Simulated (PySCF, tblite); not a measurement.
Isomers of CH9ClO2Si3. Calculated harmonic vibrations of the isolated species, GFN2-xTB (tblite), most abundant isotopes, no scaling. This tight-binding method is rough: wavenumbers can miss measured ones by several per cent, in bad cases by 10 to 20. Modes of hydrogen on silicon can be 10 to 20 % off. One conformer each.

Electronic energies: PBE0/pcSseg-1 single points on the GFN2-xTB geometries (PySCF, gas phase).

| SMILES | electronic energy, lowest = 0 (kJ/mol) |
| --- | --- |
| C[Si@]([SiH3])(Cl)O[SiH2]O | 78.3 |
| [SiH3]O[SiH2]OC[SiH2]Cl | 218.8 |
| [SiH3]OC[SiH2]O[SiH2]Cl | 226.2 |
| CO[Si@@H]([SiH3])O[SiH2]Cl | 186.4 |
| C[Si@@H](O[SiH3])O[SiH2]Cl | 0.0 |
| O[Si@@H](CCl)O[SiH2][SiH3] | 263.2 |
| [SiH3]O[SiH2]O[SiH2]CCl | 184.5 |

Question: How do GFN2-xTB zero-point energies change the relative energies?

Answer: 
```json
{"SMILES": "C[Si@@H](O[SiH3])O[SiH2]Cl", "ZPE (kJ/mol)": "253.3", "of it from modes above 1550 cm⁻¹": "136.6", "electronic (kJ/mol)": "0.0", "with ZPE, lowest = 0 (kJ/mol)": "0.0", "lowest mode (cm⁻¹)": "21", "rings": "0"}
{"SMILES": "C[Si@]([SiH3])(Cl)O[SiH2]O", "ZPE (kJ/mol)": "254.3", "of it from modes above 1550 cm⁻¹": "144.1", "electronic (kJ/mol)": "78.3", "with ZPE, lowest = 0 (kJ/mol)": "79.4", "lowest mode (cm⁻¹)": "16", "rings": "0"}
{"SMILES": "[SiH3]O[SiH2]O[SiH2]CCl", "ZPE (kJ/mol)": "245.6", "of it from modes above 1550 cm⁻¹": "131.4", "electronic (kJ/mol)": "184.5", "with ZPE, lowest = 0 (kJ/mol)": "176.8", "lowest mode (cm⁻¹)": "18", "rings": "0"}
{"SMILES": "CO[Si@@H]([SiH3])O[SiH2]Cl", "ZPE (kJ/mol)": "252.9", "of it from modes above 1550 cm⁻¹": "133.8", "electronic (kJ/mol)": "186.4", "with ZPE, lowest = 0 (kJ/mol)": "186.0", "lowest mode (cm⁻¹)": "1", "rings": "0"}
{"SMILES": "[SiH3]O[SiH2]OC[SiH2]Cl", "ZPE (kJ/mol)": "247.2", "of it from modes above 1550 cm⁻¹": "130.3", "electronic (kJ/mol)": "218.8", "with ZPE, lowest = 0 (kJ/mol)": "212.7", "lowest mode (cm⁻¹)": "9i", "rings": "0"}
{"SMILES": "[SiH3]OC[SiH2]O[SiH2]Cl", "ZPE (kJ/mol)": "248.2", "of it from modes above 1550 cm⁻¹": "130.8", "electronic (kJ/mol)": "226.2", "with ZPE, lowest = 0 (kJ/mol)": "221.2", "lowest mode (cm⁻¹)": "32", "rings": "0"}
{"SMILES": "O[Si@@H](CCl)O[SiH2][SiH3]", "ZPE (kJ/mol)": "248.1", "of it from modes above 1550 cm⁻¹": "137.6", "electronic (kJ/mol)": "263.2", "with ZPE, lowest = 0 (kJ/mol)": "258.0", "lowest mode (cm⁻¹)": "17i", "rings": "0"}
```

The zero-point energies span 8.7 kJ/mol, from `[SiH3]O[SiH2]O[SiH2]CCl` to `C[Si@]([SiH3])(Cl)O[SiH2]O`. Slightly imaginary modes are left out of the zero-point energy: `[SiH3]O[SiH2]OC[SiH2]Cl` 9.1i cm⁻¹ and `O[Si@@H](CCl)O[SiH2][SiH3]` 17.2i cm⁻¹. The order is unchanged.

Question: And how do the electronic energies of GFN2-xTB itself compare?

Answer: `C[Si@@H](O[SiH3])O[SiH2]Cl` 0.0; `C[Si@]([SiH3])(Cl)O[SiH2]O` 206.1; `[SiH3]O[SiH2]O[SiH2]CCl` 131.3; `CO[Si@@H]([SiH3])O[SiH2]Cl` 196.2; `[SiH3]O[SiH2]OC[SiH2]Cl` 165.2; `[SiH3]OC[SiH2]O[SiH2]Cl` 165.9; `O[Si@@H](CCl)O[SiH2][SiH3]` 342.2 kJ/mol, lowest = 0. Against the energies above, taken from the same isomer `C[Si@@H](O[SiH3])O[SiH2]Cl`, the largest difference is 127.8 kJ/mol.

Wall time of the runs with 16 atoms in the input: PBE0/pcSseg-1 NMR shielding in PySCF (7 runs), 28 to 60 s each. They ran on one thread of various Arm Neoverse and Intel Xeon processors. The times give a sense of scale. The hosts were shared with other jobs.
